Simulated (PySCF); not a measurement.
Constitutional and geometric isomers with formula CH6Si3. All species are isolated molecules in the gas phase. One relaxed conformer stands for each flexible species; it need not be the lowest. Strings in code marks are SMILES.

Calculation: ωB97X-D3(BJ)/def2-TZVP // PBE0-D3(BJ)/def2-TZVP in PySCF 2.14.0. Delta-SCF ions had no search for a lower state. 

```tsv
species	HOMO (eV)	vertical ionisation energy (Delta-SCF) (eV)	S1 oscillator strength	HOMO–LUMO gap (eV)
`C1[SiH]=[SiH][SiH2]1`	…	7.61	0.221	…
`C1=[SiH][SiH2][SiH2]1`	…	…	0.002	9.34
`[SiH3][SiH]=C=[SiH2]`	-8.66	8.12	0.001	8.83
`C=[Si]1[SiH2][SiH2]1`	…	8.35	0.000	8.45
`C[SiH]1[SiH]=[SiH]1`	-8.03	7.80	0.077	8.26
`C[Si]1=[SiH][SiH2]1`	…	…	0.087	8.44
`[SiH2]=C1[SiH2][SiH2]1`	-8.83	8.52	0.006	8.69
`[SiH2]=C[SiH]=[SiH2]` (Si–C–Si–Si torsion 48°)	-7.36	7.10	…	6.89
```

Question: What belongs in the gaps?

Answer: 
- `C1[SiH]=[SiH][SiH2]1`, HOMO (eV): -7.83
- `C1[SiH]=[SiH][SiH2]1`, HOMO–LUMO gap (eV): 8.16
- `C1=[SiH][SiH2][SiH2]1`, HOMO (eV): -9.07
- `C1=[SiH][SiH2][SiH2]1`, vertical ionisation energy (Delta-SCF) (eV): 8.68
- `C=[Si]1[SiH2][SiH2]1`, HOMO (eV): -8.89
- `C[Si]1=[SiH][SiH2]1`, HOMO (eV): -7.88
- `C[Si]1=[SiH][SiH2]1`, vertical ionisation energy (Delta-SCF) (eV): 7.64
- `[SiH2]=C[SiH]=[SiH2]` (Si–C–Si–Si torsion 48°), S1 oscillator strength: 0.301
